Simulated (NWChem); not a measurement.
# AlNH$_{3}$F$_{3}$; SMILES of its parts N.[F][Al]([F])[F]

```xyz
8

Al     0.0000     0.0000     0.2730
F     -0.3812     1.6115     0.5707
F      1.5862    -0.4756     0.5707
F     -1.2050    -1.1359     0.5707
N      0.0000     0.0000    -1.7475
H     -0.7026    -0.6593    -2.1119
H      0.9223    -0.2788    -2.1119
H     -0.2197     0.9382    -2.1119
```
Atoms are numbered in this order, from 1.

Level: PBE-D3(BJ)/def2-SVP (NWChem), optimised geometry, unscaled harmonic frequencies. 

```csv
frequency (cm⁻¹),IR intensity (km/mol)
126,7.2
126,7.2
132,0.0
230,13.3
230,13.3
281,97.4
482,51.0
610,26.0
610,26.0
668,37.4
904,155.4
904,155.4
1165,197.1
1569,25.1
1569,25.1
3382,18.7
3507,64.5
3507,64.5
```

```json
{
  "zero_point_energy": "28.6 kcal/mol",
  "thermal correction to the enthalpy at 298.15 K (with zero-point energy)": "33.7 kcal/mol",
  "heat capacity Cv": "22.6 cal/(mol K)",
  "entropy at 298.15 K and 1 atm (symmetry number 3)": "80.7 cal/(mol K)",
  "dipole_moment": "6.31 D"
}
```

Rigid rotor and harmonic oscillator.
